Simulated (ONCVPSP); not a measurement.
How hard is this aluminium (Al) ONCV potential?

* Element: aluminium
* Generator: ONCVPSP 4.0.1
* Type: optimised norm-conserving Vanderbilt (ONCV)
* Functional: PBE
* Relativity: scalar-relativistic
* Frozen core: [Ne]
* Valence charge: 3
* Reference configuration: 3s1.5 3p1.5
* Partial waves: 3s: rc 2.15 bohr, ncon 3, nbas 7, qcut 3.1 1/bohr, 2 projectors, debl 3.6 Ha; 3p: rc 2.20 bohr, ncon 4, nbas 7, qcut 4.1 1/bohr, 2 projectors, debl 1 Ha; d scattering state at 0.23 Ha: rc 2.40 bohr, ncon 3, nbas 6, qcut 4 1/bohr, 3 projectors, debl 2.5 Ha
* Local potential: polynomial inside 1.65 bohr (lpopt 2, dvloc0 0 Ha)
* Core correction: Teter function, fcfact 2.5, rcfact 1.55

Question: For each optimised wave give the share of its norm inside rc, the residual kinetic energy above qcut (Ha) and the cutoffs (Ha) for errors of 10, 1, 0.1 and 0.01 mHa per electron.

Answer:

| wave | norm inside rc | residual KE | 10 mHa | 1 mHa | 0.1 mHa | 0.01 mHa |
| --- | --- | --- | --- | --- | --- | --- |
| 3s | 0.402 | 6.1e-04 | 2.5 | 4.4 | 21.3 | 40.5 |
| s projector 2 | 0.125 | 1.3e-01 | 13.1 | 39.0 | 65.0 | not reached |
| 3p | 0.220 | 3.0e-06 | 1.3 | 2.1 | 5.2 | 7.4 |
| p projector 2 | 0.286 | 2.2e-04 | 2.7 | 4.9 | 23.9 | 40.9 |
| d projector 1 | 0.267 | 1.3e-04 | 3.8 | 6.2 | 8.8 | 23.4 |
| d projector 2 | 0.289 | 4.0e-02 | 12.0 | 30.1 | 45.1 | 89.7 |
| d projector 3 | 0.151 | 4.7e-01 | 13.2 | 23.2 | 35.4 | 64.3 |

The occupied waves need 4.4 Ha and 21 Ha for 1 and 0.1 mHa. The cutoffs count occupied waves only; projector 2 of the s channel, the hardest unoccupied one, needs 39 Ha at the loose tolerance.

The ONCVPSP run behind this took 4.1 s of wall time on one thread (processor not recorded).
